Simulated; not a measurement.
The first iterations of a band of CH$_{5}$Ga (7 atoms, charge 0, multiplicity 1).

These are results of RKS PBE-D4/def2-SVP, not measurements.

```
movable images  : 7
climbing image  : yes
spring          : 5.0 eV/Å²
optimiser       : quadratic models (default)
start path      : through a guess of the saddle point
force threshold : 0.05 eV/Å
iteration limit : 60
end points      : relaxed
```

Image 0:

```xyz
7
Properties=species:S:1:pos:R:3
Ga 0.236 0.002 0.118
H 0.207 -0.001 1.706
H 1.635 -0.003 -0.631
C -1.473 0.004 -0.873
H -2.045 -0.914 -0.620
H -2.098 0.862 -0.547
H -1.345 0.050 -1.971
```

Image 8:

```xyz
7
Properties=species:S:1:pos:R:3
Ga 0.494 0.063 -1.592
H 0.513 -0.043 1.422
H 1.240 -0.022 1.168
C -1.487 0.008 -1.031
H -1.735 -0.914 -0.460
H -1.766 0.879 -0.396
H -2.142 0.029 -1.931
```

| iteration | highest image above the first end (eV) | largest band force component (eV/Å) |
| --- | --- | --- |
| 1 | 4.144 | 3.749 |
| 2 | 3.462 | 2.157 |
| 3 | 3.017 | 2.567 |
| 4 | 2.863 | 1.945 |
| 5 | 2.521 | 1.283 |

**Question.** Does the band converge within its limit, and where does its top end?

**Answer.** The forces met the threshold. It ended after 15 iterations with the highest image 2.285 eV above the first end. A vibrational analysis at the climbing image gives one clearly imaginary mode, 1132i cm⁻¹: a first-order saddle point. The orbitals stay closed-shell, which can raise the energy where a bond breaks towards radicals; this wasn't checked here.

Run time: 2.8 min on 1 thread of Arm Neoverse V1 (shared host), peak memory 0.12 GiB.
